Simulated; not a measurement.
Reactions of CH6O2SiSn, SMILES `O[Si]1([SnH3])CO1`.

Isolated molecules relaxed with PBE0-D4/def2-TZVP; ΔE leaves out vibrations. CCSD(T)/CBS adds triple-zeta CCSD(T) − MP2 to the extrapolated MP2 energy (def2 sets, frozen cores). DFT in def2-TZVPP. Elements past krypton have def2 core potentials. For Ge, Sn outer-core shells are correlated without core-valence functions, which leaves a few kJ/mol of doubt a bond. Scalar relativity is left out up to krypton. One conformer a species, not always the lowest.

| reaction | ωB97M-V (kcal/mol) | r2SCAN-D4 (kcal/mol) | MP2/CBS(def2) (kcal/mol) |
| --- | --- | --- | --- |
| `O[Si]1([SnH3])CO1` + `NC(F)O[SiH3]` → `N[CH](F)[SnH3]` + `O[Si]1(O[SiH3])CO1` | -24.3 | -22.9 | -26.8 |
| `O[Si]1([SnH3])CO1` + `[SiH3]OCCS` → `SC[CH2][SnH3]` + `O[Si]1(O[SiH3])CO1` | -38.6 | -37.4 | -42.5 |
| `O[Si]1([SnH3])CO1` + `S=C[SiH2]S` → `S=C[SiH2][SnH3]` + `O[Si]1(S)CO1` | -3.9 | -4.5 | -4.0 |
| `O[Si]1([SnH3])CO1` + `F[CH]1[O][GeH2]1` → `O[Si]1(F)CO1` + `[SnH3][CH]1[O][GeH2]1` | -36.3 | -34.1 | -43.2 |
| `O[Si]1([SnH3])CO1` + `N[SiH2]O[SiH3]` → `O[Si]1(O[SiH3])CO1` + `N[SiH2][SnH3]` | -0.3 | -0.1 | 0.2 |

(1) Give the CCSD(T)/CBS values in the same order. (An estimate is asked.)

Largest T1 diagnostic: 0.015, for `F[CH]1[O][GeH2]1`.

Answers

(1) The calculation gave: -25.7, -40.3, -4.0, -40.1, -0.4 kcal/mol.

Wall-clock times of runs on species here: CCSD(T)/def2-TZVPP single point (14 runs), 4.8 s to 5.9 min each. They ran on 2 to 4 threads of various AMD EPYC, Arm Neoverse and Intel Xeon processors (where recorded), plus one NVIDIA H100 GPU for one of the runs. Some shared hosts and GPUs; development build.
